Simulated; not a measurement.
Input and output for CH$_{6}$Al$_{2}$Si.

```yaml
crystal:
  periodic: [false, false, false]
  atoms:
    - {symbol: Al, position_ang: [-0.192973, 1.596966, 0.572954]}
    - {symbol: C, position_ang: [0.854132, 0.072818, 0.334445]}
    - {symbol: Al, position_ang: [-1.056821, -0.826100, 0.430196]}
    - {symbol: Si, position_ang: [0.552007, -0.914086, -1.240077]}
    - {symbol: H, position_ang: [-1.704328, 0.855600, 0.262313]}
    - {symbol: H, position_ang: [-0.298701, 3.079131, 1.084957]}
    - {symbol: H, position_ang: [1.803795, -0.019902, 0.859190]}
    - {symbol: H, position_ang: [-1.949574, -1.537929, 1.521456]}
    - {symbol: H, position_ang: [0.682329, -0.216371, -2.549464]}
    - {symbol: H, position_ang: [1.393235, -2.141228, -1.272971]}
basis:
  gaussian: {orbitals: 6-31G}
hamiltonian: {xc: {name: PBE0}}
scf: {lower_state_search: full}
output: {forces: true}
```

```sh
$ dft run in.yaml --threads 2 --pin off --events-out ev --progress --plain --max-ram 4352MiB
```

Shortened log:

```
Functional definition: PBE0
  name "PBE0"
  cite "Adamo & Barone, J. Chem. Phys. 110, 6158 (1999) doi:10.1063/1.478522"
  cite "Perdew, Burke & Ernzerhof, Phys. Rev. Lett. 77, 3865 (1996) doi:10.1103/PhysRevLett.77.3865"
  parent pbe
  parameter a = 0.25
  parameter kappa = 0.804
  parameter beta = 0.06672455060314922
  exchange = (1 - a)*pbe_x(kappa = kappa, mu = beta*pi^2/3) + a*exact_x
  correlation = pbe_c(beta = beta)
735 factors; integrals over basis functions are off by at most 2.0e-4 eV
mean field evaluation 1: about -22182.9001 eV, gradient 5.3e1 eV
mean field evaluation 2: about -22183.0366 eV, gradient 5.3e1 eV
mean field evaluation 4: about -22190.1244 eV, gradient 9.3e0 eV
mean field evaluation 8: about -22190.5188 eV, gradient 5.8e-1 eV
mean field evaluation 16: about -22190.5203 eV, gradient 3.2e-5 eV
mean field -22190.52027752 eV, -815.4865789240 hartree, gradient 3.2e-5 eV, S^2 0.000000; 0 other end points of the search recorded, 0 dependent functions left out
the calculation of the forces begins
reference -22190.52031799 eV, -815.4865804112 hartree; 26, 26 occupied and 34, 34 virtual orbitals, 735 factors
Total energy: -22190.52031799 eV, -815.4865804112 hartree
Atom 0 at    -0.192973     1.596966     0.572954 Å, force     0.287521     0.742184     0.036157 eV/Å
Atom 1 at     0.854132     0.072818     0.334445 Å, force     0.447004     0.281731     0.577251 eV/Å
Atom 2 at    -1.056821    -0.826100     0.430196 Å, force    -0.442192    -0.663157     0.196944 eV/Å
Atom 3 at     0.552007    -0.914086    -1.240077 Å, force     0.070918    -0.319331    -0.749064 eV/Å
Atom 4 at    -1.704328     0.855600     0.262313 Å, force    -0.236643     0.032992    -0.104941 eV/Å
Atom 5 at    -0.298701     3.079131     1.084957 Å, force    -0.074143     0.212620     0.114117 eV/Å
Atom 6 at     1.803795    -0.019902     0.859190 Å, force    -0.021406    -0.071689     0.009220 eV/Å
Atom 7 at    -1.949574    -1.537929     1.521456 Å, force    -0.141141    -0.083534     0.152648 eV/Å
Atom 8 at     0.682329    -0.216371    -2.549464 Å, force    -0.047213     0.140412    -0.247569 eV/Å
Atom 9 at     1.393235    -2.141228    -1.272971 Å, force     0.157295    -0.272227     0.015237 eV/Å
Dipole moment:     0.022780     0.356206     0.164806 e Å
```

Hardware: 2 threads of an Arm Neoverse V1 on a shared host. Wall time 1.9 s, peak host memory 0.13 GiB.
